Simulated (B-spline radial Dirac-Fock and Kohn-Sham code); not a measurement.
## Core and valence levels of Fr²⁹⁺

System: Fr²⁹⁺, configuration [Kr] 4d10 4f12; nuclear rms radius 5.6951 fm (A = 223).

Calculated with a radial finite-basis atomic code, using Dirac-Fock (average of configuration) total-energy differences with a finite nucleus, the Breit interaction including its frequency dependence, and self-energy and vacuum-polarisation corrections. Electron correlation is not included. Energies are counted from the vacuum level.

All terms are in eV, carry their sign (relaxation lowers the binding energy) and add up to the binding energy; ⟨r⟩ is the mean radius of the orbital in the initial state.

| subshell | −ε (Koopmans) | relaxation | Gaunt | retardation | QED | binding energy | ⟨r⟩ (bohr) |
| --- | --- | --- | --- | --- | --- | --- | --- |
| K (1s) | 102721.4 | -82.62 | -436.49 | 41.54 | -210.20 | 102033.6 | 0.015 |
| L1 (2s) | 19658.9 | -43.64 | -51.83 | 3.93 | -33.62 | 19533.7 | 0.061 |
| L2 (2p1/2) | 18926.8 | -48.87 | -87.90 | 8.80 | -1.84 | 18797.0 | 0.050 |
| L3 (2p3/2) | 16011.6 | -43.97 | -57.39 | 13.21 | -4.16 | 15919.3 | 0.060 |
| M1 (3s) | 5562.3 | -19.20 | -10.39 | 0.79 | -7.96 | 5525.5 | 0.159 |
| M2 (3p1/2) | 5232.4 | -20.51 | -17.55 | 1.51 | -0.69 | 5195.1 | 0.150 |
| M3 (3p3/2) | 4560.9 | -18.03 | -11.16 | 2.69 | -1.13 | 4533.2 | 0.167 |
| M4 (3d3/2) | 4034.2 | -21.15 | -8.12 | 0.82 | 0.52 | 4006.3 | 0.145 |
| M5 (3d5/2) | 3895.3 | -20.29 | -5.80 | 0.88 | 0.16 | 3870.3 | 0.150 |
| N1 (4s) | 1992.0 | -4.20 | -2.74 | 0.24 | -2.16 | 1983.2 | 0.345 |
| N2 (4p1/2) | 1844.6 | -4.32 | -4.47 | 0.41 | -0.18 | 1836.0 | 0.344 |
| N3 (4p3/2) | 1666.0 | -3.42 | -2.73 | 0.71 | -0.30 | ? | 0.375 |
| N4 (4d3/2) | 1427.2 | -3.65 | -1.72 | 0.19 | 0.12 | 1422.2 | 0.371 |
| N5 (4d5/2) | 1392.9 | -3.36 | -1.16 | 0.21 | 0.03 | 1388.7 | 0.381 |
| N6,7 (4f) | 1081.1 | -3.86 | -0.20 | 0.01 | 0.08 | 1077.2 | 0.370 |

Q: Which binding energy belongs in the row of N3 (4p3/2)?

A: 1660.3 eV, the sum of the terms in that row (to rounding).

For the deepest level, K (1s), the Breit terms make up -0.387 % of the binding energy, QED -0.206 % and orbital relaxation -0.081 %.

Spin-orbit splittings: 2p 2877.7 eV, 3p 661.9 eV, 3d 136.1 eV, 4p 175.8 eV, 4d 33.52 eV.

Going to the tabulated ground configuration of the next ion removes an electron from N6,7 (4f), computed at 1077.2 eV. NIST lists 1040 ± 50 eV as the ionisation energy of this species (theoretical), -37.17 eV from the computed value, within the stated uncertainty.
